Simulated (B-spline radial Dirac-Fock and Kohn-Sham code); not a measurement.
**The K-LL Auger spectrum of Th⁵⁺**

System: Th⁵⁺, [Xe] 4f14 5d10 6s2 6p5.

Input file task.json (cfg lists n, l and occupation; rrms is the nuclear radius in fm):

```json
{"items": [{
  "Z": 90,
  "q": 5,
  "cfg": [[1, 0, 2], [2, 0, 2], [2, 1, 6], [3, 0, 2], [3, 1, 6], [3, 2, 10], [4, 0, 2], [4, 1, 6], [4, 2, 10], [4, 3, 14], [5, 0, 2], [5, 1, 6], [5, 2, 10], [6, 0, 2], [6, 1, 5]],
  "A": 232,
  "rrms": 5.7848,
  "do": ["binding", "quiet", "double"]
}]}
```

Command: `python xray_run.py task.json out`

Method: Dirac-Fock ΔSCF + Breit + QED. Computed with a radial finite-basis atomic code. The two-hole levels come from diagonalising the Coulomb interaction among the jj configurations; intensities are independent-particle Coulomb rates. Kinetic energies are from the vacuum level. The model has no electron correlation. Open outer shells are spectators and are not coupled to the holes. The rates lack the Breit term, which in heavy atoms raises K-L1L1 and K-L1L2. Labels follow the leading weight; the literature often keeps the label of the LS limit.

```csv
kinetic energy (eV),J,leading jj holes (weight),leading LS term (weight)
68310.1,0,L1L1 (1.00),¹S0 (1.00)
69096.6,1,L1L2 (1.00),³P1 (0.65)
69149.6,0,L1L2 (1.00),³P0 (1.00)
69789.6,0,L2L2 (1.00),³P0 (0.66)
72471.3,1,L1L3 (1.00),¹P1 (0.65)
72577.3,2,L1L3 (1.00),³P2 (1.00)
73248.9,2,L2L3 (1.00),¹D2 (0.67)
73280.5,1,L2L3 (1.00),³P1 (1.00)
76623.2,0,L3L3 (1.00),¹S0 (0.66)
76687.3,2,L3L3 (1.00),³P2 (0.67)
```

The intensity is shared as follows: 73248.9 eV 32.2 %, 69096.6 eV 21.6 %, 68310.1 eV 15.2 %, 72471.3 eV 11.0 %, 76687.3 eV 9.5 %, 69149.6 eV 3.8 %, 72577.3 eV 3.1 %, 69789.6 eV 2.4 %, 76623.2 eV 1.1 %, 73280.5 eV 0.2 %.

The strongest line, by its leading LS label ¹D2, lies at 73248.9 eV. The mean weight of the leading component is 1.00 in jj and 0.80 in LS coupling, so jj labels describe these levels better.

Run: 57 s of CPU time on 1 thread of Neoverse-V1 (shared host), peak memory 0.63 GiB.
